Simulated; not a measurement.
Values are calculated unless marked as measured or tabulated.
Trend from Mg2+ to Ra2+: ionisation energy by Delta-SCF between NIST ground configurations, and size. Level of theory: scalar-relativistic Kohn-Sham, SCAN, spin-polarised, spherical densities, finite nucleus; open shells are filled with parallel spins first (spin-orbit coupling, left out, can overturn this in heavy ions); meta-GGA in the generalised Kohn-Sham scheme; Fermi nuclear charge, rms radius of each element as measured or else 0.836 A^(1/3) + 0.57 fm (a radial shooting solver on a logarithmic mesh with Libxc functionals).

species  configuration  IE (eV)  NIST (eV)    kind  r at 0.001 e/bohr^3 (bohr)
Mg2+              [Ne]   81.564     80.144    exp.                        2.19
Ca2+              [Ar]   51.509     50.913    exp.                        2.97
Sr2+              [Kr]   43.530     42.884    exp.                        3.31
Ba2+              [Xe]   36.633     35.844    exp.                        3.73
Ra2+              [Rn]   33.971         31  theory                        3.90

Reference values: NIST Atomic Spectra Database (exp. = measured, semi-emp. = semi-empirical, theory = theoretical value adopted there). Open shells are spherical and high-spin; term and fine-structure splittings are not resolved. Spin-orbit splitting is averaged out at the scalar-relativistic level.

Cost: 10 timed runs behind this took 0.13 to 0.48 s of wall time each (median 0.25 s), on one thread (processor not recorded).
